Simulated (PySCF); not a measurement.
Isomers of C4H10Si. Method: PBE0-D3(BJ)/def2-SVP geometry optimisation, gas phase (PySCF 2.14.0). Energies are electronic, without zero-point or thermal terms, for one conformer each. No frequencies were run at this level. Point groups hold within 0.08 Å.

Question: Rank from lowest to highest electronic energy at this level (kcal/mol).
A. `[SiH3:1][CH2:2][CH:3]1[CH2:4][CH2:5]1` with Si1–C2–C3–C4 82°
B. `[CH3:1][CH:2]1[CH2:3][SiH2:4][CH2:5]1` with C1–C2–C3–Si4 149°, C2–C3–Si4–C5 -19°, C3–Si4–C5–C2 19°, C1–C2–C5–Si4 -149°
C. `[CH3:1][SiH:2]1[CH2:3][CH2:4][CH2:5]1` with C1–Si2–C3–C4 -138°, Si2–C3–C4–C5 23°, C3–C4–C5–Si2 -23°, C1–Si2–C5–C4 138°
D. `[CH2:1]1[CH2:2][CH2:3][SiH2:4][CH2:5]1` with C5–C1–C2–C3 -50°, C1–C2–C3–Si4 37°, C2–C3–Si4–C5 -13°, C3–Si4–C5–C1 -13°
E. `[CH2:1]=[C:2]([CH3:3])[SiH2:4][CH3:5]` with C1–C2–Si4–C5 -123°

Answer: D (0.0), C (9.0), B (15.9), E (17.2), A (27.4).

As drawn, the highest has a three-membered ring, which the lowest lacks. Neighbours under 2.5 kcal/mol apart (CC1C[SiH2]C1 and C=C(C)[SiH2]C) can change places with a better method, another conformer or zero-point energy.

| SMILES | E (Eh) | E rel (kcal/mol) | dipole (D) | point group | A, B, C (MHz) |
| --- | --- | --- | --- | --- | --- |
| C1CC[SiH2]C1 | -447.43375 | 0.0 | 0.70 | C2 | 5469, 4116, 2649 |
| C[SiH]1CCC1 | -447.41946 | 9.0 | 0.68 | Cs | 7504, 2856, 2428 |
| CC1C[SiH2]C1 | -447.40842 | 15.9 | 0.56 | Cs | 8291, 2803, 2325 |
| C=C(C)[SiH2]C | -447.40635 | 17.2 | 0.88 | C1 | 5813, 2527, 2058 |
| [SiH3]CC1CC1 | -447.39012 | 27.4 | 0.79 | C1 | 10403, 1952, 1805 |

Question: How do the relative energies change in single points at PBE0/pcSseg-1 (no added dispersion term) on the same geometries?

Answer: 
```csv
SMILES,PBE0-D3(BJ)/def2-SVP (kcal/mol),PBE0/pcSseg-1 (kcal/mol),shift
C1CC[SiH2]C1,0.0,0.0,0.0
C[SiH]1CCC1,9.0,7.8,-1.2
CC1C[SiH2]C1,15.9,15.2,-0.7
C=C(C)[SiH2]C,17.2,14.6,-2.6
[SiH3]CC1CC1,27.4,27.0,-0.4
```

Each column counts from its own lowest isomer. The lowest isomer stays, but the order above it changes; the largest shift is 2.6 kcal/mol.

Wall time of the runs with 15 atoms in the input: PBE0/pcSseg-1 NMR shielding (5 runs), 9.8 to 17 s each; PBE0-D3(BJ)/def2-SVP geometry optimisation (5 runs), 24 to 73 s each. They ran on one thread of Arm Neoverse V1 or Arm Neoverse V2 (where recorded). Each time covers all that its run computed. Some hosts were shared, so the times are rough.
